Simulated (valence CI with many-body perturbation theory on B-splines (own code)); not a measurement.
**E1 line list for Md⁸⁷⁺**

Computed by valence CI with perturbative core correlation (CI+MBPT): four valence electrons over a frozen Dirac-Fock core [Ne], radial functions for each j: 11 s, 11 p, 10 d, 8 f, 5 g, 2 h, with the one-electron correlation potential Σ1 (screened to all orders), the two-electron term Σ2, the three-electron term Σ3, Breit, model QED; selected single and double excitations, second order for the rest, scaled by the run's own slope (own B-spline code, finite nucleus).

No measured spectrum was set against this ion. As an estimate, large intervals hold to a few tenths of a per cent, small ones and those within an open d or f shell to about a per cent. Among the levels kept, up to 630 cm⁻¹ of a level comes from second order outside the variational space, and about a tenth of that is noise between levels of different J, which matters for small intervals.

Lines 1 to 50 of 520 in falling wavelength, among levels below 50783 × 10³ cm⁻¹, chosen from the strongest by gf and those to the six lowest levels. Wavelengths and rates use the calculated energies. Electric multipoles are in the length gauge, E1 and E2 with the static RPA response of the core. Weak lines are less certain than strong ones. Lines between different terms over intervals too small for the method are left out, as are lines whose strength nearly cancels. Where a level lies close to another of its J and parity, the split of strength between their lines is uncertain. The highest levels of a list are the least certain.

Levels are named by their leading jj configuration (3d3/2^4 stands for four electrons in 3d with j = 3/2), which in mixed levels can hold well under half, so a name can repeat and another be missing. Letters in brackets count levels of one name in rising energy.

| λ vac (nm) | Upper | Lower | A (s⁻¹) | log gf | Branch % |
| --- | --- | --- | --- | --- | --- |
| 5.364 | (3s 3p1/2 3d3/2 3d5/2) J=5 | (3s^2 3d3/2 3d5/2) J=4 | 2.49e+10 | -0.93 | 1.6 |
| 5.144 | (3s 3p1/2 3p3/2 3d3/2) J=4 | (3s^2 3p3/2 3d3/2) J=3 | 2.40e+10 | -1.07 | 14.7 |
| 4.564 | (3s 3p1/2 3d5/2^2) J=5 | (3s^2 3d5/2^2) J=4 | 6.18e+10 | -0.67 | 2.2 |
| 4.562 | (3s 3p1/2 3p3/2 3d5/2) J=5 | (3s^2 3p3/2 3d5/2) J=4 | 4.80e+10 | -0.78 | 95.4 |
| 4.523 | (3s 3p1/2 3p3/2^2) J=3 | (3s^2 3p3/2^2) J=2 | 3.87e+10 | -1.08 | 0.6 |
| 4.492 | (3s 3p1/2^2 3p3/2) J=2 | (3s^2 3p1/2 3p3/2) J=2 | 2.97e+10 | -1.35 | 42.1 |
| 4.476 | (3s 3p1/2 3d5/2^2) J=3 [a] | (3s^2 3d5/2^2) J=2 | 5.73e+10 | -0.92 | 1.8 |
| 4.463 | (3s 3p1/2 3p3/2 3d5/2) J=4 [c] | (3s^2 3p3/2 3d5/2) J=3 | 3.54e+10 | -1.02 | 0.2 |
| 4.397 | (3s 3p1/2 3p3/2 3d5/2) J=3 [b] | (3s^2 3p3/2 3d5/2) J=2 | 4.82e+10 | -1.01 | 0.8 |
| 4.347 | (3s 3p1/2^2 3d5/2) J=3 | (3s^2 3p1/2 3d5/2) J=3 | 4.18e+10 | -1.08 | 2.8 |
| 4.344 | (3s 3p1/2 3p3/2 3d3/2) J=3 [c] | (3s^2 3p3/2 3d3/2) J=3 | 5.29e+10 | -0.98 | 0.1 |
| 4.300 | (3s 3p1/2^2 3p3/2) J=2 | (3s^2 3p1/2 3p3/2) J=1 | 4.07e+10 | -1.25 | 57.8 |
| 4.288 | (3s 3p1/2^2 3d5/2) J=3 | (3s^2 3p1/2 3d5/2) J=2 | 6.51e+10 | -0.90 | 4.4 |
| 4.256 | (3s 3p1/2 3d5/2^2) J=2 [b] | (3s^2 3d5/2^2) J=2 | 6.19e+10 | -1.08 | 1.4 |
| 4.230 | (3p1/2^2 3p3/2 3d5/2) J=3 | (3s 3p1/2 3p3/2 3d5/2) J=3 [d] | 4.55e+10 | -1.07 | 0.7 |
| 4.225 | (3s 3p1/2 3d3/2 3d5/2) J=4 [a] | (3s 3p1/2 3p3/2 3d5/2) J=3 [c] | 3.84e+10 | -1.03 | 1.0 |
| 4.191 | (3s 3p1/2^2 3d3/2) J=1 | (3s^2 3p1/2 3d3/2) J=2 | 8.12e+10 | -1.19 | 61.6 |
| 4.183 | (3p1/2 3p3/2^2 3d3/2) J=4 | (3s 3p3/2^2 3d3/2) J=4 | 3.95e+10 | -1.03 | 0.1 |
| 4.183 | (3s 3p1/2 3d5/2^2) J=4 [b] | (3s^2 3d5/2^2) J=4 | 5.12e+10 | -0.92 | 1.6 |
| 4.141 | (3s 3p1/2 3d5/2^2) J=3 [b] | (3s^2 3d5/2^2) J=4 | 6.63e+10 | -0.92 | 1.4 |
| 4.139 | (3s 3p1/2 3d3/2 3d5/2) J=3 [d] | (3s^2 3d3/2 3d5/2) J=4 | 4.70e+10 | -1.07 | 0.1 |
| 4.121 | (3p1/2^2 3d5/2^2) J=4 | (3s 3p1/2 3d5/2^2) J=3 [b] | 9.41e+10 | -0.67 | 3.2 |
| 4.114 | (3s 3p1/2 3p3/2 3d5/2) J=3 [d] | (3s^2 3p3/2 3d5/2) J=3 | 4.92e+10 | -1.06 | 0.1 |
| 4.098 | (3p1/2 3p3/2^2 3d3/2) J=3 | (3s 3p3/2^2 3d3/2) J=3 [a] | 4.69e+10 | -1.08 | 0.1 |
| 4.098 | (3s 3p1/2^2 3d3/2) J=1 | (3s 3p1/2^2 3p3/2) J=1 | 3.35e+10 | -1.60 | 25.5 |
| 4.080 | (3p1/2^2 3d5/2^2) J=4 | (3s 3p1/2 3d5/2^2) J=4 [b] | 7.92e+10 | -0.75 | 2.7 |
| 4.034 | (3s 3p1/2^2 3d5/2) J=2 | (3s^2 3p1/2 3d5/2) J=3 | 9.39e+10 | -0.94 | 5.9 |
| 4.029 | (3s 3p1/2^2 3d3/2) J=2 | (3s^2 3p1/2 3d3/2) J=2 | 7.09e+10 | -1.06 | 52.8 |
| 4.028 | (3p1/2^2 3d5/2^2) J=2 | (3s 3p1/2 3d5/2^2) J=1 [a] | 6.72e+10 | -1.09 | 2.0 |
| 4.027 | (3s 3p1/2^2 3p3/2) J=1 | (3s^2 3p1/2 3p3/2) J=2 | 8.82e+10 | -1.19 | 1.2 |
| 4.023 | (3p1/2^2 3p3/2 3d3/2) J=3 | (3s 3p1/2 3p3/2 3d3/2) J=3 [c] | 5.74e+10 | -1.01 | 0.1 |
| 4.012 | (3p1/2^2 3d3/2 3d5/2) J=3 | (3s 3p1/2 3d3/2 3d5/2) J=3 [b] | 5.51e+10 | -1.03 | 3.3 |
| 4.009 | (3p1/2^2 3d5/2^2) J=2 | (3s 3p1/2 3d5/2^2) J=2 [b] | 1.07e+11 | -0.89 | 3.3 |
| 3.943 | (3s 3p1/2^2 3d3/2) J=2 | (3s 3p1/2^2 3p3/2) J=1 | 2.54e+10 | -1.53 | 18.9 |
| 3.941 | (3s^2 3p1/2 3d3/2) J=2 | (3s^2 3p1/2 3p3/2) J=2 | 2.68e+10 | -1.51 | 99.8 |
| 3.916 | (3p1/2^2 3p3/2 3d5/2) J=3 | (3s 3p1/2 3p3/2 3d5/2) J=4 [c] | 7.10e+10 | -0.94 | 1.1 |
| 3.915 | (3p1/2^2 3d5/2^2) J=0 | (3s 3p1/2 3d5/2^2) J=1 [b] | 3.61e+11 | -1.08 | 9.3 |
| 3.892 | (3s 3p1/2 3p3/2 3d5/2) J=3 [c] | (3s^2 3p3/2 3d5/2) J=4 | 7.13e+10 | -0.95 | 0.3 |
| 3.873 | (3s 3p1/2^2 3p3/2) J=1 | (3s^2 3p1/2 3p3/2) J=1 | 3.74e+10 | -1.60 | 0.5 |
| 3.848 | (3s 3p3/2 3d3/2^2) J=2 [a] | (3s 3p3/2^2 3d3/2) J=3 [a] | 8.30e+10 | -1.04 | 0.1 |
| 3.843 | (3p1/2^2 3d3/2 3d5/2) J=3 | (3p1/2^2 3p3/2 3d5/2) J=2 | 5.23e+10 | -1.09 | 3.1 |
| 3.832 | (3p1/2^2 3d5/2^2) J=2 | (3s 3p1/2 3d5/2^2) J=3 [a] | 1.58e+11 | -0.76 | 4.8 |
| 3.828 | (3s 3p3/2 3d3/2^2) J=3 [a] | (3s 3p3/2^2 3d3/2) J=4 | 1.13e+11 | -0.76 | 0.2 |
| 3.827 | (3p1/2^2 3d3/2^2) J=2 | (3p1/2^2 3p3/2 3d3/2) J=2 | 1.00e+11 | -0.96 | 22.7 |
| 3.823 | (3p1/2^2 3d3/2 3d5/2) J=4 | (3s 3p1/2 3d3/2 3d5/2) J=4 [b] | 7.16e+10 | -0.85 | 4.0 |
| 3.812 | (3p1/2^2 3p3/2 3d5/2) J=2 | (3s 3p1/2 3p3/2 3d5/2) J=3 [b] | 1.25e+11 | -0.86 | 1.0 |
| 3.807 | (3p1/2^2 3d3/2^2) J=2 | (3s 3p1/2 3d3/2^2) J=3 | 1.64e+11 | -0.75 | 37.0 |
| 3.798 | (3s 3p1/2 3d3/2^2) J=3 | (3s 3p1/2 3p3/2 3d3/2) J=4 | 1.03e+11 | -0.81 | 7.2 |
| 3.793 | (3p1/2^2 3p3/2 3d5/2) J=4 | (3s 3p1/2 3p3/2 3d5/2) J=5 | 6.71e+10 | -0.89 | 0.9 |
| 3.792 | (3p1/2^2 3p3/2^2) J=2 | (3s 3p1/2 3p3/2^2) J=3 | 1.46e+11 | -0.80 | 1.0 |

(1) How does gf follow from A for the line at 4.397 nm?

Results:

(1) gf = 1.4992 × (2J+1)_upper × A / σ², with σ = 2274152 cm⁻¹ and 2J+1 = 7: gf = 0.0978.

Timing: the calculation behind this took 2.1 min of wall time on one thread of Arm Neoverse V1. The host was shared with other jobs.
